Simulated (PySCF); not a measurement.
PySCF input (CAM-B3LYP/def2-TZVPD):

```python
from pyscf import gto, scf, dft

mol = gto.M(
    atom='''
    Si    0.00000000    0.00000000    0.00000000
    ''',
    basis='def2-tzvpd',
    charge=0,
    spin=2,
    symmetry='D2h',
    verbose=4,
)

mf = dft.UKS(mol, xc='camb3lyp').density_fit(auxbasis='def2-universal-jkfit')
mf.grids.level = 3
mf.conv_tol = 1e-9
mf.max_cycle = 100
mf.max_memory = 1500
mf.kernel()
if not mf.converged:
    mf = mf.newton()
    mf.kernel(mf.make_rdm1())
mf.analyze()
```

Output:

```
PySCF version 2.14.0

[INPUT] verbose = 4
[INPUT] num. atoms = 1
[INPUT] num. electrons = 14
[INPUT] charge = 0
[INPUT] spin (= nelec alpha-beta = 2S) = 2
[INPUT] symmetry D2h subgroup None
[INPUT] Mole.unit = angstrom
[INPUT] Symbol           X                Y                Z      unit          X                Y                Z       unit  Magmom
[INPUT]  1 Si     0.000000000000   0.000000000000   0.000000000000 AA    0.000000000000   0.000000000000   0.000000000000 Bohr   0.0

nuclear repulsion = 0
point group symmetry = SO3, use subgroup D2h
symmetry origin: [0. 0. 0.]
symmetry axis x: [1. 0. 0.]
symmetry axis y: [0. 1. 0.]
symmetry axis z: [0. 0. 1.]
num. orbitals of irrep Ag = 12
num. orbitals of irrep B1g = 3
num. orbitals of irrep B2g = 3
num. orbitals of irrep B3g = 3
num. orbitals of irrep Au = 1
num. orbitals of irrep B1u = 7
num. orbitals of irrep B2u = 7
num. orbitals of irrep B3u = 7
number of shells = 15
number of NR pGTOs = 69
number of NR cGTOs = 43
basis = def2-tzvpd
ecp = {}

******** <class 'pyscf.df.df_jk.DFSymAdaptedUKS'> ********
method = DFSymAdaptedUKS
initial guess = minao
damping factor = 0
level_shift factor = 0
DIIS = <class 'pyscf.scf.diis.CDIIS'>
diis_start_cycle = 1
diis_space = 8
diis_damp = 0
SCF conv_tol = 1e-09
SCF conv_tol_grad = None
SCF max_cycles = 100
direct_scf = False
number electrons alpha = 8  beta = 6
XC library pyscf.dft.libxc version 7.1.2
    S. Lehtola, C. Steigemann, M. J. T. Oliveira, and M. A. L. Marques,  SoftwareX 7, 1–5 (2018)
XC functionals = camb3lyp
    T. Yanai, D. P. Tew, and N. C. Handy,  Chem. Phys. Lett. 393, 51 (2004)
radial grids:
    Treutler-Ahlrichs [JCP 102, 346 (1995); DOI:10.1063/1.469408] (M4) radial grids

becke partition: Becke, JCP 88, 2547 (1988); DOI:10.1063/1.454033
pruning grids: <function nwchem_prune>
grids dens level: 3
symmetrized grids: D2h
atomic radii adjust function: <function treutler_atomic_radii_adjust>
small_rho_cutoff = 0
Freeze 0 electrons in irreps []
    14 free electrons in irreps Ag B1g B2g B3g Au B1u B2u B3u
Set gradient conv threshold to 3.16228e-05
tot grids = 19184
******** <class 'pyscf.df.df.DF'> ********
auxbasis = def2-universal-jkfit
Create RSH-DF object <pyscf.df.df.DF object> for omega=0.33
******** <class 'pyscf.df.df.DF'> ********
auxbasis = auxmol.basis = def2-universal-jkfit
init E= -289.224117714779
alpha HOMO (B2u) = -0.103531310482747  LUMO (B3u) = -0.10353131048275
beta  HOMO (Ag) = -0.470150544717855  LUMO (B3u) = -0.10353131048275

WARN: HOMO -0.103531310482747 >= LUMO -0.10353131048275

WARN: alpha-B1u HOMO -0.103531310482748 > system LUMO -0.10353131048275

WARN: alpha-B2u HOMO -0.103531310482747 > system LUMO -0.10353131048275

WARN: alpha-B3u LUMO -0.10353131048275 < system HOMO -0.103531310482747

WARN: beta-B1u LUMO -0.103531310482748 < system HOMO -0.103531310482747

WARN: beta-B2u LUMO -0.103531310482747 < system HOMO -0.103531310482747

WARN: beta-B3u LUMO -0.10353131048275 < system HOMO -0.103531310482747

cycle= 1 E= -289.368932466837  delta_E= -0.145  |g|= 0.0946  |ddm|= 0.68
alpha HOMO (B1u) = -0.263339034553895  LUMO (B3u) = -0.101600765205963
beta  HOMO (Ag) = -0.479254018954284  LUMO (B3u) = -0.0836509630324791
  HOMO = -0.263339034554  LUMO = -0.101600765206  gap/eV = 4.40112
cycle= 2 E= -289.376367033632  delta_E= -0.00743  |g|= 0.0496  |ddm|= 0.228
alpha HOMO (B1u) = -0.249923483401036  LUMO (B3u) = -0.0841502043045521
beta  HOMO (Ag) = -0.455801372823146  LUMO (B3u) = -0.0681189066432966
  HOMO = -0.249923483401  LUMO = -0.0841502043046  gap/eV = 4.51092
cycle= 3 E= -289.376941084878  delta_E= -0.000574  |g|= 0.00767  |ddm|= 0.0532
alpha HOMO (B2u) = -0.245347302662599  LUMO (B3u) = -0.0765261305966503
beta  HOMO (Ag) = -0.445786450490704  LUMO (B3u) = -0.0623096843489748
  HOMO = -0.245347302663  LUMO = -0.0765261305967  gap/eV = 4.59386
cycle= 4 E= -289.377040531161  delta_E= -9.94e-05  |g|= 0.00169  |ddm|= 0.0302
alpha HOMO (B1u) = -0.246286545340106  LUMO (B3u) = -0.0770057338649144
beta  HOMO (Ag) = -0.446489857065764  LUMO (B3u) = -0.0632817969289876
  HOMO = -0.24628654534  LUMO = -0.0770057338649  gap/eV = 4.60637
cycle= 5 E= -289.377044832372  delta_E= -4.3e-06  |g|= 0.00021  |ddm|= 0.00468
alpha HOMO (B2u) = -0.246309035220832  LUMO (B3u) = -0.076996635089233
beta  HOMO (Ag) = -0.446477749226542  LUMO (B3u) = -0.0633599639764748
  HOMO = -0.246309035221  LUMO = -0.0769966350892  gap/eV = 4.60723
cycle= 6 E= -289.377044893306  delta_E= -6.09e-08  |g|= 1.99e-05  |ddm|= 0.000597
alpha HOMO (B1u) = -0.246312054616181  LUMO (B3u) = -0.0769969777360098
beta  HOMO (Ag) = -0.44648148122104  LUMO (B3u) = -0.063367028161065
  HOMO = -0.246312054616  LUMO = -0.076996977736  gap/eV = 4.60730
cycle= 7 E= -289.37704489392  delta_E= -6.14e-10  |g|= 1.33e-06  |ddm|= 9.99e-05
alpha HOMO (B1u) = -0.246312301785987  LUMO (B3u) = -0.0769972010520092
beta  HOMO (Ag) = -0.446482272771782  LUMO (B3u) = -0.0633675909810618
  HOMO = -0.246312301786  LUMO = -0.076997201052  gap/eV = 4.60730
Extra cycle  E= -289.377044893923  delta_E= -3.07e-12  |g|= 3.7e-07  |ddm|= 4.44e-06
converged SCF energy = -289.377044893923  <S^2> = 2.0047138  2S+1 = 3.0031409
**** SCF Summaries ****
Total Energy =                        -289.377044893922857
Nuclear Repulsion Energy =               0.000000000000000
One-electron Energy =                 -400.696013078893998
Two-electron Energy =                  111.318968184971112
Two-electron Coulomb Energy =          132.133167592970750
DFT Exchange-Correlation Energy =      -20.814199407999645
HOMO-LUMO gap [eV] =                     4.607298565087453
Wave-function symmetry = B3g
alpha occupancy for each irrep:     Ag  B1g  B2g  B3g   Au  B1u  B2u  B3u
                                     3    0    0    0    0    2    2    1
beta  occupancy for each irrep:     Ag  B1g  B2g  B3g   Au  B1u  B2u  B3u
                                     3    0    0    0    0    1    1    1
**** MO energy ****
alpha MO #1 (Ag #1), energy= -66.2260839068004 occ= 1
alpha MO #2 (Ag #2), energy= -5.38227803701982 occ= 1
alpha MO #3 (B3u #1), energy= -3.74390759944 occ= 1
alpha MO #4 (B1u #1), energy= -3.74029244929614 occ= 1
alpha MO #5 (B2u #1), energy= -3.74029244929614 occ= 1
alpha MO #6 (Ag #3), energy= -0.524443192482968 occ= 1
alpha MO #7 (B1u #2), energy= -0.246312301785987 occ= 1
alpha MO #8 (B2u #2), energy= -0.246312301785987 occ= 1
alpha MO #9 (B3u #2), energy= -0.0769972010520092 occ= 0
alpha MO #10 (Ag #4), energy= 0.0473703224202673 occ= 0
alpha MO #11 (Ag #5), energy= 0.114130891623947 occ= 0
alpha MO #12 (B3g #1), energy= 0.114130926064507 occ= 0
alpha MO #13 (B1g #1), energy= 0.115001894812458 occ= 0
alpha MO #14 (B2g #1), energy= 0.115001894812457 occ= 0
alpha MO #15 (Ag #6), energy= 0.116789608541539 occ= 0
alpha MO #16 (B1u #3), energy= 0.227186353449822 occ= 0
alpha MO #17 (B2u #3), energy= 0.227186353449825 occ= 0
alpha MO #18 (B3u #3), energy= 0.233555433762205 occ= 0
alpha MO #19 (Ag #7), energy= 0.353728322400588 occ= 0
alpha MO #20 (B3g #2), energy= 0.353728341340303 occ= 0
alpha MO #21 (B1g #2), energy= 0.356944256169547 occ= 0
alpha MO #22 (B2g #2), energy= 0.356944256169546 occ= 0
alpha MO #23 (Ag #8), energy= 0.361296522846227 occ= 0
alpha MO #24 (Ag #9), energy= 0.417935734421995 occ= 0
alpha MO #25 (Au #1), energy= 1.05132720309753 occ= 0
alpha MO #26 (B3u #4), energy= 1.05132720279931 occ= 0
alpha MO #27 (B1u #4), energy= 1.05234108527703 occ= 0
alpha MO #28 (B2u #4), energy= 1.05234108527703 occ= 0
alpha MO #29 (B3u #5), energy= 1.05358978720402 occ= 0
alpha MO #30 (B1u #5), energy= 1.05443651968456 occ= 0
alpha MO #31 (B2u #5), energy= 1.05443651968456 occ= 0
alpha MO #32 (Ag #10), energy= 1.09217984825856 occ= 0
alpha MO #33 (B1g #3), energy= 1.0921852695363 occ= 0
alpha MO #34 (B2g #3), energy= 1.09218526953631 occ= 0
alpha MO #35 (Ag #11), energy= 1.0973142383842 occ= 0
alpha MO #36 (B3g #3), energy= 1.09731424274856 occ= 0
alpha MO #37 (B3u #6), energy= 1.26466862333508 occ= 0
alpha MO #38 (B1u #6), energy= 1.26733111830807 occ= 0
alpha MO #39 (B2u #6), energy= 1.26733111830811 occ= 0
alpha MO #40 (B3u #7), energy= 6.02906740887018 occ= 0
alpha MO #41 (B1u #7), energy= 6.03431962822526 occ= 0
alpha MO #42 (B2u #7), energy= 6.0343196282253 occ= 0
alpha MO #43 (Ag #12), energy= 9.30456603857486 occ= 0
beta  MO #1 (Ag #1), energy= -66.21912760797 occ= 1
beta  MO #2 (Ag #2), energy= -5.37510794835277 occ= 1
beta  MO #3 (B3u #1), energy= -3.73999791867463 occ= 1
beta  MO #4 (B1u #1), energy= -3.72614661564456 occ= 1
beta  MO #5 (B2u #1), energy= -3.72614661564455 occ= 1
beta  MO #6 (Ag #3), energy= -0.446482272771782 occ= 1
beta  MO #7 (B3u #2), energy= -0.0633675909810618 occ= 0
beta  MO #8 (B1u #2), energy= -0.0333049742679252 occ= 0
beta  MO #9 (B2u #2), energy= -0.0333049742679252 occ= 0
beta  MO #10 (Ag #4), energy= 0.0469271763482908 occ= 0
beta  MO #11 (Ag #5), energy= 0.117514675904092 occ= 0
beta  MO #12 (B1g #1), energy= 0.11810330828037 occ= 0
beta  MO #13 (B2g #1), energy= 0.11810330828037 occ= 0
beta  MO #14 (Ag #6), energy= 0.124683699880148 occ= 0
beta  MO #15 (B3g #1), energy= 0.124683699948286 occ= 0
beta  MO #16 (B3u #3), energy= 0.235758887284391 occ= 0
beta  MO #17 (B1u #3), energy= 0.255530572878325 occ= 0
beta  MO #18 (B2u #3), energy= 0.255530572878331 occ= 0
beta  MO #19 (Ag #7), energy= 0.38060847772857 occ= 0
beta  MO #20 (B1g #2), energy= 0.386367458911925 occ= 0
beta  MO #21 (B2g #2), energy= 0.386367458911924 occ= 0
beta  MO #22 (Ag #8), energy= 0.406261225850285 occ= 0
beta  MO #23 (B3g #2), energy= 0.406261225785358 occ= 0
beta  MO #24 (Ag #9), energy= 0.434668521563426 occ= 0
beta  MO #25 (B3u #4), energy= 1.07821330682737 occ= 0
beta  MO #26 (B1u #4), energy= 1.08261041800359 occ= 0
beta  MO #27 (B2u #4), energy= 1.08261041800359 occ= 0
beta  MO #28 (Au #1), energy= 1.09436402306555 occ= 0
beta  MO #29 (B3u #5), energy= 1.09436402306901 occ= 0
beta  MO #30 (Ag #10), energy= 1.10334379224125 occ= 0
beta  MO #31 (B1g #3), energy= 1.10971874677362 occ= 0
beta  MO #32 (B2g #3), energy= 1.10971874677363 occ= 0
beta  MO #33 (B1u #5), energy= 1.11431466694227 occ= 0
beta  MO #34 (B2u #5), energy= 1.11431466694227 occ= 0
beta  MO #35 (B3g #3), energy= 1.13047558049889 occ= 0
beta  MO #36 (Ag #11), energy= 1.13047558053474 occ= 0
beta  MO #37 (B3u #6), energy= 1.27243819254706 occ= 0
beta  MO #38 (B1u #6), energy= 1.30107146419813 occ= 0
beta  MO #39 (B2u #6), energy= 1.30107146419816 occ= 0
beta  MO #40 (B3u #7), energy= 6.03581416461711 occ= 0
beta  MO #41 (B1u #7), energy= 6.05798340703464 occ= 0
beta  MO #42 (B2u #7), energy= 6.05798340703467 occ= 0
beta  MO #43 (Ag #12), energy= 9.31816658761095 occ= 0
 ** Mulliken pop alpha/beta on meta-lowdin orthogonal AOs **
 ** Mulliken pop       alpha | beta **
pop of  0 Si 1s        0.99999 | 0.99999
pop of  0 Si 2s        0.99983 | 0.99982
pop of  0 Si 3s        0.99924 | 0.99799
pop of  0 Si 4s        0.00016 | 0.00024
pop of  0 Si 5s        0.00008 | 0.00016
pop of  0 Si 6s        0.00001 | 0.00001
pop of  0 Si 2px       0.99988 | 0.99988
pop of  0 Si 2py       0.99994 | 0.99991
pop of  0 Si 2pz       0.99994 | 0.99991
pop of  0 Si 3px       0.00006 | 0.00005
pop of  0 Si 3py       0.99775 | 0.00004
pop of  0 Si 3pz       0.99775 | 0.00004
pop of  0 Si 4px       0.00003 | 0.00003
pop of  0 Si 4py       0.00193 | 0.00003
pop of  0 Si 4pz       0.00193 | 0.00003
pop of  0 Si 5px       0.00003 | 0.00003
pop of  0 Si 5py       0.00031 | 0.00002
pop of  0 Si 5pz       0.00031 | 0.00002
pop of  0 Si 6px       0.00000 | 0.00000
pop of  0 Si 6py       0.00007 | 0.00000
pop of  0 Si 6pz       0.00007 | 0.00000
pop of  0 Si 3dxy      0.00000 | 0.00000
pop of  0 Si 3dyz      0.00000 | 0.00000
pop of  0 Si 3dz^2     0.00017 | 0.00044
pop of  0 Si 3dxz      0.00000 | 0.00000
pop of  0 Si 3dx2-y2    0.00051 | 0.00133
pop of  0 Si 4dxy      0.00000 | 0.00000
pop of  0 Si 4dyz      0.00000 | 0.00000
pop of  0 Si 4dz^2     0.00000 | 0.00000
pop of  0 Si 4dxz      0.00000 | 0.00000
pop of  0 Si 4dx2-y2    0.00001 | 0.00001
pop of  0 Si 5dxy      0.00000 | 0.00000
pop of  0 Si 5dyz      0.00000 | 0.00000
pop of  0 Si 5dz^2     0.00000 | 0.00000
pop of  0 Si 5dxz      0.00000 | 0.00000
pop of  0 Si 5dx2-y2    0.00000 | 0.00000
pop of  0 Si 4f-3      0.00000 | 0.00000
pop of  0 Si 4f-2      0.00000 | 0.00000
pop of  0 Si 4f-1      0.00000 | 0.00000
pop of  0 Si 4f+0      0.00000 | 0.00000
pop of  0 Si 4f+1      0.00000 | 0.00000
pop of  0 Si 4f+2      0.00000 | 0.00000
pop of  0 Si 4f+3      0.00000 | 0.00000
In total             8.00000 | 6.00000
 ** Mulliken atomic charges   ( Nelec_alpha | Nelec_beta ) **
charge of  0Si =     -0.00000  (     8.00000      6.00000 )
Dipole moment(X, Y, Z, Debye):  0.00000,  0.00000,  0.00000
```
